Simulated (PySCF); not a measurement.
Po(63+) (polonium, charge +63): r2SCAN calculation

Configuration: [Ar] 3d3, high-spin 4F determinant. All numbers are calculated (PySCF 2.14, no relativity, point nucleus, in an even-tempered Gaussian basis (16 s from 18 bohr⁻², ratio 2.5; 10 p from 23 bohr⁻², ratio 2.5; 7 d from 23 bohr⁻², ratio 2.5; 4 f from 84 bohr⁻², ratio 2.7; 3 g from 130 bohr⁻², ratio 2.7)).

```
Total energy                : -16572.92 hartree
One-electron energy         : -18333.67 hartree
Hartree (Coulomb) energy    : 1967.62 hartree
Exchange-correlation energy : -206.87 hartree
Kinetic energy              : 16575.88103 hartree
⟨S²⟩                        : 3.7501
⟨L²⟩                        : 12.000
Sum of ⟨r⟩                  : 2.381 bohr
Sum of ⟨r²⟩                 : 0.3898 bohr²
```

```tsv
shell	electrons	mean orbital energy (eV)	rms radius, mean of both spins (bohr)
1s α	1	-87782.1	0.0208
1s β	1	-87782.0	0.0208
2s α	1	-18611.7	0.0812
2s β	1	-18582.1	0.0812
2p α	3	-18137.3	0.0697
2p β	3	-18116.6	0.0697
3s α	1	-7355.3	0.192
3s β	1	-7336.3	0.192
3p α	3	-7158.1	0.182
3p β	3	-7134.7	0.182
3d α	3	-6842.5	0.156
```

A non-relativistic calculation at this Z misses sizeable relativistic shifts. Spin-orbit coupling is strong in this species (close to jj coupling), so the high-spin LS determinant is a model state, not a physical level.
